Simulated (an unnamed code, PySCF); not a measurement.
Gas-phase reaction (SMILES): [O]=[Sn]([Cl])[Cl] -> [O]=[Sn][Cl] + Cl atom; the Cl-Sn bond at the site shown breaks (other sites are not compared here).

Geometries: B3LYP-D3(BJ)/def2-TZVP minima from the unnamed code. Cores are frozen in the correlated levels unless marked. UHF or UKS for open shells. No spin-orbit coupling. Frozen are the shells of the preceding noble gas and the d and f shells that filled before the atom's block. In def2 rows, elements after Kr have scalar-relativistic effective core potentials. CBS marks a two-point X^-3 extrapolation of the correlation energy; Hartree-Fock from the larger set. [CCSD(T)-MP2]/basis is that difference in the basis named. Thermal terms are rigid-rotor harmonic-oscillator values from B3LYP-D3(BJ) frequencies (unnamed code or PySCF) at 298.15 K and 1 atm. 1 Eh = 627.5095 kcal/mol. Atoms have translation alone.

| species | E, RI-MP2/CBS(def2-TZVPPD,def2-QZVPPD)+[CCSD(T)-MP2]/def2-TZVPPD (unnamed code) (Eh) | E, PBE-D3(BJ)/def2-TZVPD (unnamed code + dftd3) (Eh) | H - E (Eh) |
|---|---|---|---|
| [O]=[Sn]([Cl])[Cl] | -1208.21907 | -1209.59301 | 0.01099 |
| [O]=[Sn][Cl] | -748.39305 | -749.51913 | 0.00729 |
| Cl atom | -459.70725 | -459.95933 | 0.00236 |

Task: Work out ΔE and ΔH at 298.15 K at the first level, then ΔH at the second.

Result: 
1. ΔE = [(-748.39305) + (-459.70725)] - [(-1208.21907)] = 0.11877 Eh = 74.5 kcal/mol at RI-MP2/CBS(def2-TZVPPD,def2-QZVPPD)+[CCSD(T)-MP2]/def2-TZVPPD.
2. The terms H - E add up to -0.00134 Eh, so ΔH = (0.11877 + (-0.00134))×627.5095 = 73.7 kcal/mol.
3. At PBE-D3(BJ)/def2-TZVPD the same steps give ΔE = 71.9 and ΔH = 71.0 kcal/mol, a shift of -2.7 from the first level.
4. These values are not checked against measurement here, since the tables used lack a sound gas-phase enthalpy of formation for at least one species.
